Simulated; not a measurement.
Mulliken charges of `CO[SiH](F)Cl` from B3LYP/def2-TZVPP (PBE0-D4/def2-TZVP geometry).

```tsv
atom	x (Å)	y (Å)	z (Å)	charge (e)
C1	-1.382	-0.153	0.048	-0.125
O2	-0.142	-0.627	-0.441	-0.355
Si3	1.330	-0.059	-0.123	0.758
F4	1.719	-0.299	1.397	-0.304
Cl5	1.415	1.958	-0.419	-0.243
H6	-2.174	-0.684	-0.481	0.117
H7	-1.477	-0.348	1.119	0.114
H8	-1.490	0.920	-0.133	0.106
H9	2.290	-0.755	-0.984	-0.068
```

**Question.** By hand: the dipole of these point charges (1 e Å = 4.8032 D).

**Answer.** Σ q r = (-0.372, -0.159, -0.141) e Å, of length 0.428 e Å = 2.06 D.

**Question.** How does the dipole of the full density compare? (Estimate.)

**Answer.** Computed: (-0.299, -0.057, -0.077) e Å, 1.51 D; the point charges give 1.36 times that, at 13° from its direction.

Point charges leave out the atoms' own dipoles, such as those of lone pairs, and Mulliken's split depends on the basis, so the two needn't agree.

B3LYP here is the variant with VWN-RPA as its local correlation; programs differ in this.

Wall-clock times of runs on this molecule (9 atoms): PBE0-D4/def2-TZVPP single point, 1.3 s; PBE0-D4/def2-TZVP relaxation, 12 s; PBE0-D4/def2-TZVP vibrational analysis, 58 s. They ran on 4 threads of Intel Xeon 6975P-C. The hosts were shared, and the program was a development build.
